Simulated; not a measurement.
Species: the actinium ion Ac12+. Configuration: [Kr] 4d10 4f14 5s1 5p6 5d10 (not the ground configuration).

All-electron calculation, scalar-relativistic Kohn-Sham, LDA (Slater exchange, Perdew-Wang correlation), spin-polarised, spherical densities, finite nucleus; open shells are filled with parallel spins first (spin-orbit coupling, left out, can overturn this in heavy ions); Fermi nuclear charge, rms radius 5.6697 fm. Program: a radial shooting solver on a logarithmic mesh with Libxc functionals.

Energy parts (eV):
| part | energy |
|---|---|
| total | -697510.46 |
| kinetic | 808620.90 |
| electron-nucleus | -1741877.49 |
| Hartree | 247313.06 |
| exchange-correlation | -11566.92 |

Orbitals (lengths in bohr, moments of r in powers of bohr; r(max) is where P^2 peaks):
| orbital | occ. | eigenvalue (eV) | <r> | r(max) | <1/r> |
|---|---|---|---|---|---|
| 1s up | 1 | -107100.2 | 0.01434 | 0.008625 | 115.6 |
| 1s down | 1 | -107099.8 | 0.01434 | 0.008625 | 115.6 |
| 2s up | 1 | -19927.93 | 0.06024 | 0.05084 | 27.23 |
| 2s down | 1 | -19927.71 | 0.06024 | 0.05084 | 27.23 |
| 2p up | 3 | -16782.59 | 0.05563 | 0.04303 | 23.15 |
| 2p down | 3 | -16782.38 | 0.05563 | 0.04303 | 23.15 |
| 3s up | 1 | -5108.548 | 0.1554 | 0.1436 | 10.06 |
| 3s down | 1 | -5108.329 | 0.1554 | 0.1436 | 10.06 |
| 3p up | 3 | -4227.177 | 0.1588 | 0.1455 | 8.906 |
| 3p down | 3 | -4226.957 | 0.1588 | 0.1455 | 8.906 |
| 3d up | 5 | -3419.332 | 0.1442 | 0.1187 | 8.297 |
| 3d down | 5 | -3419.117 | 0.1442 | 0.1187 | 8.297 |
| 4s up | 1 | -1406.385 | 0.3378 | 0.3204 | 4.383 |
| 4s down | 1 | -1406.034 | 0.3378 | 0.3204 | 4.383 |
| 4p up | 3 | -1117.623 | 0.3624 | 0.3409 | 3.887 |
| 4p down | 3 | -1117.228 | 0.3623 | 0.3409 | 3.888 |
| 4d up | 5 | -812.7918 | 0.3769 | 0.3444 | 3.512 |
| 4d down | 5 | -812.3383 | 0.3767 | 0.3444 | 3.513 |
| 4f up | 7 | -484.6883 | 0.3770 | 0.3011 | 3.164 |
| 4f down | 7 | -484.2026 | 0.3768 | 0.3011 | 3.166 |
| 5s up | 1 | -440.1797 | 0.7052 | 0.6698 | 1.974 |
| 5s down | 0 | -438.9678 | 0.7056 | 0.6698 | 1.973 |
| 5p up | 3 | -350.4022 | 0.7871 | 0.7408 | 1.722 |
| 5p down | 3 | -349.3203 | 0.7880 | 0.7412 | 1.720 |
| 5d up | 5 | -251.1632 | 0.9085 | 0.8368 | 1.452 |
| 5d down | 5 | -250.3212 | 0.9104 | 0.8380 | 1.448 |

The highest occupied level is 5d down at -250.32 eV. The configuration is held as typed, so some empty levels lie below it. Spin moment in Bohr magnetons: 1. The electron density at the nucleus is 5.28e+06 e/bohr^3 (large components only).

The run behind this took 0.34 s of wall time on one thread (processor not recorded).
